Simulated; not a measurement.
Adding an electron: Yb(fmdH)3 (C3H9N6Yb). The state is a doublet with charge 0. Geometry: PBE-D4/def2-SVP. Gas phase; energy differences of separate SCF runs; the reduced species is a singlet (the triplet lies 1.30 eV higher at PBE0-D4/def2-TZVP).

Cartesian coordinates in Å:
```
Yb -0.174 -0.009 -0.067
N 1.373 0.850 -1.622
C 2.172 -0.208 -1.475
N 1.675 -1.276 -0.857
H 1.831 1.656 -2.055
H 3.229 -0.192 -1.846
H 2.357 -2.022 -0.704
N -2.222 1.016 -0.662
C -2.755 -0.144 -1.045
N -1.999 -1.236 -0.942
H -2.859 1.812 -0.732
H -3.801 -0.198 -1.440
H -2.448 -2.089 -1.281
N 0.563 1.392 1.705
C 0.619 0.354 2.535
N 0.023 -0.777 2.152
H 1.105 2.202 2.017
H 1.161 0.420 3.512
H 0.149 -1.552 2.806
```

In the def2 sets Yb takes a core potential; there is no spin–orbit coupling. With an open 4f shell the SCF may have ended on a state above the lowest. No other spin state of charge 0 was run.

| level | −HOMO (eV) | −LUMO (eV) | vertical EA (eV) | HOMO–LUMO gap (eV) | remarks |
| --- | --- | --- | --- | --- | --- |
| PBE0-D4/def2-TZVP | 6.08 | 2.33 | 0.07 | 3.75 | HOMO above zero (-1 singlet) |
| BHLYP-D4/def2-TZVP | 7.15 | -0.86 | -1.30 | 8.00 | – |

(1) Estimate the rows for PBE-D4/def2-TZVP.

## Answers

(1) 
```tsv
level	−HOMO (eV)	−LUMO (eV)	vertical EA (eV)	HOMO–LUMO gap (eV)	remarks
PBE-D4/def2-TZVP	4.87	4.53	0.93	0.34	HOMO above zero (-1 singlet), restricted, untested (-1 singlet)
```

  A HOMO above zero means that the electron is unbound at that level or that self-interaction error raises the level; the energy of removing that electron tells which. HOMO and LUMO are the levels of the spin that leaves or enters (xTB has no such levels and no spin-polarisation term). Other spin states of the ions may lie lower, which would lower the ionisation energy or raise the affinity. Sets without diffuse functions give affinities that are too small. A negative affinity means that the extra electron isn't bound; its size then hangs on the basis.

Wall-clock times with 19 atoms in the input: PBE-D4/def2-TZVP single point (2 runs), 17 to 39 s each; PBE0-D4/def2-TZVP single point (2 runs), 43 s to 2.6 min each; BHLYP-D4/def2-TZVP single point (2 runs), 33 s to 8.8 min each. They ran on 4 threads of Arm Neoverse V1. Launch command: `dft run in.yaml --threads 4 --pin off --events-out ev --progress --plain --max-ram 6963MiB`. Each time covers all that its run computed. The hosts were shared, and the program was a development build.
